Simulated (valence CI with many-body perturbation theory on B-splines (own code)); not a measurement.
## Mc41+: what each term of the Hamiltonian does

Calculated by configuration interaction combined with many-body perturbation theory (CI+MBPT): six valence electrons over a frozen Dirac-Fock core [Xe] 4f14, radial functions for each j: 7 s, 7 p, 8 d, 6 f, 4 g, 1 h, with the one-electron correlation potential Σ1, the two-electron term Σ2, the three-electron term Σ3, Breit, model QED; selected CI, second order for the rest, scaled by the run's own slope (own B-spline code, finite nucleus).

The last digits are not significant, and no measured levels were compared; by estimate large intervals hold to a few tenths of a per cent, small ones and those within an open d or f shell to about a per cent. Among the levels kept, up to 560 cm⁻¹ of a level comes from second order outside the variational space, and about a tenth of that is noise between levels of different J, which matters for small intervals. The list stops below the first excitations out of the core. Only levels of the ground parity were solved; by the run's estimate the other parity begins above the list, which can be wrong where configurations are misplaced. The start configuration was taken from a lighter ion of the sequence.

Each rung adds one term. CI alone is the Dirac-Coulomb CI over the frozen core; QED comes last and gives the full result, which names the levels. Energies are above (5d3/2^4 5d5/2^2) J=4 on the same rung, in cm⁻¹.

Levels are named by their leading jj configuration (3d3/2^4 stands for four electrons in 3d with j = 3/2), which in mixed levels can hold well under half, so a name can repeat and another be missing. Letters in brackets count levels of one name in rising energy.

```tsv
Level	CI alone	Σ1	Σ2	Σ3	Breit	QED	Full
(5d3/2^4 5d5/2^2) J=2	20091	+7	+533	-831	+277	+1	20078
(5d3/2^4 5d5/2^2) J=0	71822	+35	+2142	-1964	+685	+3	72723
(5d3/2^3 5d5/2^3) J=3 [a]	346776	+2586	+3318	-112	-4367	+736	348937
(5d3/2^3 5d5/2^3) J=4 [a]	350180	+2573	+2589	-90	-4528	+731	351454
(5d3/2^3 5d5/2^3) J=1 [a]	359117	+2583	+4371	-804	-4170	+728	361825
(5d3/2^3 5d5/2^3) J=5	376172	+2591	+1247	-599	-5060	+729	375080
(5d3/2^3 5d5/2^3) J=6	380100	+2600	+396	-700	-5302	+730	377824
(5d3/2^3 5d5/2^3) J=2 [a]	391800	+2585	+2956	-1736	-4398	+732	391938
(5d3/2^3 5d5/2^3) J=3 [b]	396936	+2598	+2381	-1325	-4577	+734	396747
(5d3/2^3 5d5/2^3) J=0	416308	+2589	+1897	-2300	-4318	+723	414899
(5d3/2^3 5d5/2^3) J=1 [b]	431768	+2609	+2232	-2509	-4098	+729	430731
(5d3/2^3 5d5/2^3) J=4 [b]	437159	+2618	+1869	-2069	-4669	+737	435645
(5d3/2^3 5d5/2^3) J=2 [b]	437400	+2631	+2554	-2325	-4383	+742	436619
(5d3/2^3 5d5/2^3) J=3 [c]	438534	+2602	+1673	-2304	-4403	+733	436835
(5d3/2^2 5d5/2^4) J=2 [a]	709602	+5149	+7554	-1064	-8794	+1468	713914
(5d3/2^2 5d5/2^4) J=0 [a]	714994	+5135	+8400	-1123	-8633	+1456	720229
(5d3/2^2 5d5/2^4) J=4 [a]	729622	+5153	+6163	-1178	-9256	+1465	731969
(5d3/2^2 5d5/2^4) J=3 [a]	734001	+5145	+6125	-1458	-9016	+1462	736259
(5d3/2^2 5d5/2^4) J=5	744620	+5175	+4816	-1224	-9561	+1468	745294
(5d3/2^2 5d5/2^4) J=6	757803	+5184	+3859	-1702	-10040	+1458	756562
(5d3/2^2 5d5/2^4) J=1	759588	+5148	+6057	-2644	-8880	+1455	760724
(5d3/2^2 5d5/2^4) J=3 [b]	759864	+5182	+5680	-2178	-9212	+1469	760805
(5d3/2^2 5d5/2^4) J=4 [b]	772045	+5169	+5009	-2043	-9480	+1465	772165
(5d3/2^2 5d5/2^4) J=2 [b]	773565	+5161	+5716	-2993	-9107	+1465	773807
(5d3/2^2 5d5/2^4) J=2 [c]	804165	+5163	+6978	-3456	-8868	+1467	805450
(5d3/2^2 5d5/2^4) J=4 [c]	819647	+5190	+4347	-2963	-9234	+1471	818458
(5d3/2^2 5d5/2^4) J=2 [d]	860971	+5174	+4518	-4470	-8847	+1465	858811
(5d3/2^2 5d5/2^4) J=0 [b]	908702	+5181	+5314	-5860	-8450	+1459	906345
(5d3/2 5d5/2^5) J=1	1092900	+7706	+12636	-2526	-13357	+2192	1099550
```

The middle columns are the shifts that each term adds.

(1) How does the ionisation energy move along the ladder, and which term matters most?

Results:

(1) CI alone 1539.3, + Σ1 1541.7, + Σ2 1544.8, + Σ3 1544.7, + Breit 1543.9, + QED 1543.9 eV. The largest step is Σ2, 3.1 eV.

Timing: the run behind this needed 38 min of wall time on one thread of Intel Xeon at 2.3 GHz. The host was shared with other jobs, which can slow a run.
